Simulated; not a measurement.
Born–Oppenheimer molecular dynamics of BClFH₅N₂ (10 atoms, charge 0, multiplicity 1). It starts at the highest image of a converged band. Of that band: The profile has 3 maxima (images 2, 5, 7) with wells between them (images 3, 6): this band takes more than one step, which may be the mechanism or a detour left from its start path. A structure lower than the first end lies on the path between it and the top, so the climb from that side starts below the end, which may itself be a saddle point or a shallow side well. Neighbouring images differ by up to 1.3 eV, so the band resolves the path poorly. A vibrational analysis at the climbing image gives one clearly imaginary mode, 464i cm⁻¹: a first-order saddle point.

Method: RKS PBE-D4/def2-SVP.

```yaml
ensemble: NVE (velocity Verlet)
time_step: 0.5 fs
steps_asked: 200
starting_velocities_drawn_for: 300 K
seed: 8487
```

Frames 5 fs apart, positions in Å.

Velocities at 10 fs (Å/ps):

```
B 1.52 0.81 -3.43
F -1.97 -2.27 3.69
N 1.28 -2.85 -0.39
H -9.51 21.97 -13.46
H -6.65 10.68 -18.89
N 0.23 2.85 -1.10
H 1.58 -26.52 -6.87
H 3.15 -23.02 10.25
Cl 0.35 1.23 0.13
H -1.21 7.67 12.15
```

```xyz
10
Properties=species:S:1:pos:R:3 time_fs=10 energy_less_start_eV=0.113 T=191
B -0.034 0.267 -0.231
F -0.116 -0.271 1.473
N 1.228 0.191 -0.840
H 1.361 -0.493 -1.573
H 1.983 0.873 -0.784
N -1.269 -0.135 -0.767
H -1.960 -0.553 -0.136
H -1.528 -0.168 -1.737
Cl -0.029 2.257 0.800
H -0.092 0.843 1.588
10
Properties=species:S:1:pos:R:3 time_fs=15 energy_less_start_eV=0.180 T=127
B -0.027 0.275 -0.245
F -0.125 -0.277 1.489
N 1.238 0.179 -0.842
H 1.323 -0.427 -1.676
H 1.927 0.926 -0.847
N -1.272 -0.127 -0.762
H -1.928 -0.651 -0.194
H -1.500 -0.265 -1.766
Cl -0.028 2.262 0.801
H -0.096 0.834 1.641
10
Properties=species:S:1:pos:R:3 time_fs=20 energy_less_start_eV=0.182 T=125
B -0.026 0.291 -0.252
F -0.134 -0.274 1.499
N 1.252 0.165 -0.854
H 1.292 -0.354 -1.718
H 1.864 0.988 -0.853
N -1.283 -0.128 -0.760
H -1.913 -0.718 -0.200
H -1.387 -0.296 -1.742
Cl -0.026 2.263 0.801
H -0.100 0.724 1.655
10
Properties=species:S:1:pos:R:3 time_fs=25 energy_less_start_eV=0.225 T=83
B -0.029 0.320 -0.258
F -0.142 -0.275 1.506
N 1.261 0.159 -0.862
H 1.290 -0.324 -1.781
H 1.816 1.014 -0.835
N -1.290 -0.136 -0.751
H -1.895 -0.725 -0.199
H -1.275 -0.319 -1.778
Cl -0.023 2.260 0.800
H -0.101 0.728 1.704
10
Properties=species:S:1:pos:R:3 time_fs=30 energy_less_start_eV=0.220 T=88
B -0.036 0.354 -0.262
F -0.148 -0.278 1.512
N 1.257 0.162 -0.868
H 1.312 -0.283 -1.769
H 1.836 1.010 -0.831
N -1.283 -0.140 -0.749
H -1.920 -0.729 -0.195
H -1.248 -0.363 -1.724
Cl -0.020 2.251 0.796
H -0.104 0.750 1.739
10
Properties=species:S:1:pos:R:3 time_fs=35 energy_less_start_eV=0.148 T=158
B -0.042 0.388 -0.264
F -0.152 -0.275 1.521
N 1.241 0.183 -0.863
H 1.331 -0.305 -1.776
H 1.903 0.960 -0.827
N -1.267 -0.141 -0.745
H -1.926 -0.676 -0.198
H -1.298 -0.449 -1.740
Cl -0.017 2.237 0.790
H -0.112 0.661 1.720
10
Properties=species:S:1:pos:R:3 time_fs=40 energy_less_start_eV=0.036 T=266
B -0.041 0.428 -0.268
F -0.155 -0.284 1.532
N 1.221 0.213 -0.861
H 1.310 -0.357 -1.687
H 1.976 0.900 -0.793
N -1.251 -0.143 -0.752
H -1.942 -0.583 -0.131
H -1.344 -0.493 -1.687
Cl -0.014 2.218 0.779
H -0.112 0.727 1.762
10
Properties=species:S:1:pos:R:3 time_fs=45 energy_less_start_eV=-0.056 T=354
B -0.042 0.473 -0.274
F -0.156 -0.288 1.550
N 1.206 0.253 -0.860
H 1.284 -0.473 -1.594
H 2.028 0.842 -0.739
N -1.241 -0.144 -0.753
H -1.926 -0.426 -0.059
H -1.358 -0.527 -1.702
Cl -0.012 2.195 0.765
H -0.115 0.638 1.773
10
Properties=species:S:1:pos:R:3 time_fs=50 energy_less_start_eV=-0.138 T=433
B -0.050 0.526 -0.289
F -0.159 -0.306 1.576
N 1.200 0.289 -0.868
H 1.297 -0.556 -1.419
H 2.061 0.796 -0.693
N -1.230 -0.136 -0.748
H -1.953 -0.284 -0.045
H -1.364 -0.537 -1.666
Cl -0.011 2.171 0.747
H -0.105 0.654 1.839
10
Properties=species:S:1:pos:R:3 time_fs=55 energy_less_start_eV=-0.240 T=531
B -0.059 0.584 -0.313
F -0.160 -0.327 1.614
N 1.200 0.321 -0.883
H 1.361 -0.635 -1.243
H 2.082 0.779 -0.645
N -1.219 -0.116 -0.730
H -2.034 -0.173 -0.114
H -1.371 -0.548 -1.638
Cl -0.011 2.146 0.727
H -0.094 0.569 1.879
10
Properties=species:S:1:pos:R:3 time_fs=60 energy_less_start_eV=-0.289 T=580
B -0.060 0.640 -0.348
F -0.162 -0.362 1.663
N 1.210 0.340 -0.906
H 1.419 -0.647 -1.061
H 2.052 0.808 -0.587
N -1.219 -0.088 -0.708
H -2.105 -0.056 -0.217
H -1.329 -0.549 -1.619
Cl -0.015 2.125 0.705
H -0.070 0.575 1.946
10
Properties=species:S:1:pos:R:3 time_fs=65 energy_less_start_eV=-0.323 T=613
B -0.052 0.682 -0.393
F -0.162 -0.401 1.726
N 1.227 0.352 -0.931
H 1.451 -0.649 -0.938
H 2.003 0.894 -0.524
N -1.228 -0.055 -0.693
H -2.161 0.103 -0.290
H -1.234 -0.539 -1.580
Cl -0.021 2.111 0.684
H -0.059 0.473 1.960
```

Of the whole run (100 fs, mean temperature of the second half 712 K): The conserved energy stayed within 0.095 meV per atom of its start (net change -0.043 meV per atom), so the integration is sound. The kinetic energy rose, since the run started high on the potential surface and went downhill. It ends in pieces (BClH4N2 + FH), so much of that is their flight and rotation, not heat. A run of 0.1 ps of so small a system gives no equilibrium averages. The orbitals stay closed-shell, which can raise the energy where a bond breaks towards radicals; this wasn't checked here.

Time of the run: 5.4 min on 2 threads of Arm Neoverse V1, on a shared host, peak memory 0.14 GiB.
